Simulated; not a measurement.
Spin states of [HgCl]+ ([Cl][Hg+]). Each multiplicity (1, 3) was relaxed separately from this start (or a copy with other small noise):

```xyz
2

Hg    -0.6365    -0.6698    -0.6380
Cl     0.6365     0.6698     0.6380
```

Charge 1. Energies are electronic, without zero-point terms. Only these multiplicities were tried. The multiplicity alone is fixed; the spatial state is the one that the search reached.

**Question.** Give the order of the spin states from r2SCAN/def2-TZVP with def2 ECPs (unrestricted).

**Answer.** Singlet < triplet. The singlet lies lowest; the triplet follows 27.7 kcal/mol above it.

```csv
state,ΔE (kcal/mol),<S²>,point group,bonding,Hessian
singlet,0.0,0.00,C∞v,same bonds,minimum
triplet,27.7,2.01,C∞v,same bonds,minimum
```

- singlet: Bonds (Å): Hg1–Cl2 2.240.
- triplet: Distances (Å): Hg1–Cl2 2.706.

Spin–orbit coupling is left out, which matters for heavy atoms.
